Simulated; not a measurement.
Program: an electronic-structure code. Geometries: PBE0-D4/def2-TZVP. ΔE: electronic, gas phase. CCSD(T)/CBS adds triple-zeta CCSD(T) − MP2 to the extrapolated MP2 energy (def2 sets, frozen cores). One conformer a species, not always the lowest.

Reaction (silylene formation by 1,1-elimination): `C[Si@H](N)[Si@@H](N)F` → `N[SiH2]F` + `C[Si]N`

`C[Si@H](N)[Si@@H](N)F`:

Cartesian coordinates in Å:
```
C -1.082 1.245 1.227
Si -0.456 -0.457 0.774
N 1.170 -0.605 1.366
Si -0.236 -0.699 -1.546
N 0.980 0.404 -1.998
F 0.136 -2.240 -1.867
H -2.106 1.385 0.872
H -1.086 1.385 2.312
H -0.455 2.019 0.780
H -1.415 -1.466 1.328
H 1.363 -0.311 2.312
H 1.673 -1.456 1.166
H -1.431 -0.422 -2.386
H 1.765 0.564 -1.387
H 1.179 0.651 -2.953
```

`N[SiH2]F`:

```xyz
7

N     0.040   -0.405   -0.965
Si   -0.007    0.357    0.548
F    -0.249   -0.632    1.788
H     0.850   -0.912   -1.282
H    -0.797   -0.704   -1.437
H    -1.145    1.303    0.558
H     1.307    0.993    0.790
```

`C[Si]N`:

Z-matrix (Å, degrees):
```
C
Si 1 1.904
H 1 1.094 2 110.7
H 1 1.094 2 115.0 3 123.8
H 1 1.098 2 107.9 3 -115.7
N 2 1.709 1 98.7 3 -143.5
H 6 1.008 2 121.7 1 -178.3
H 6 1.010 2 126.1 1 1.4
```

| level | ΔE (kJ/mol) |
| --- | --- |
| SCS-MP2/def2-QZVPP | 139.8 |
| HF/CBS(def2) | 121.8 |

(1) What does CCSD(T)/CBS give? (Estimate.)

Largest T1 diagnostic among the species: 0.013.

## Answers

(1) The program gave: +142.5 kJ/mol. The listed levels differ from it by -2.7, -20.7 kJ/mol.

From PBE to PBE0 (25 % exact exchange), in def2-TZVPP and without D4, ΔE moves by +10.7 kJ/mol. The D4 term adds +20.2 kJ/mol with B3LYP and +11.7 kJ/mol with PBE0; it sums over pairs of atoms, weighted by their polarisabilities, and B3LYP, whose exchange is more repulsive, gets the larger term. In def2-TZVPP, CCSD(T) changes the Hartree–Fock value by +14.4 kJ/mol (the triples alone add +2.2 kJ/mol) and MP2 changes it by +23.4 kJ/mol.

B3LYP here is the variant with VWN-RPA as its local correlation; programs differ in this.

CCSD(T)/CBS has its own doubt, a few kJ/mol and more with outer-core shells, so smaller differences from it don't rank the levels.

Wall-clock times of runs on species here (7 to 15 atoms): PBE0-D4/def2-TZVPP single point (3 runs), 1.8 to 2.1 s each on 2 threads, plus one NVIDIA H100 GPU for one of the runs; MP2/def2-QZVPP single point (3 runs), 4.2 to 13 s each on 2 threads, plus one NVIDIA H100 GPU for one of the runs; PBE0-D4/def2-TZVP relaxation (3 runs), 12 to 44 s each on 2 threads, plus one NVIDIA H100 GPU for one of the runs; PBE0-D4/def2-TZVP vibrational analysis (2 runs), 43 to 64 s each on 2 threads. The processor was AMD EPYC 7R13 (where recorded). Some hosts and some GPUs were shared, and the program was a development build.
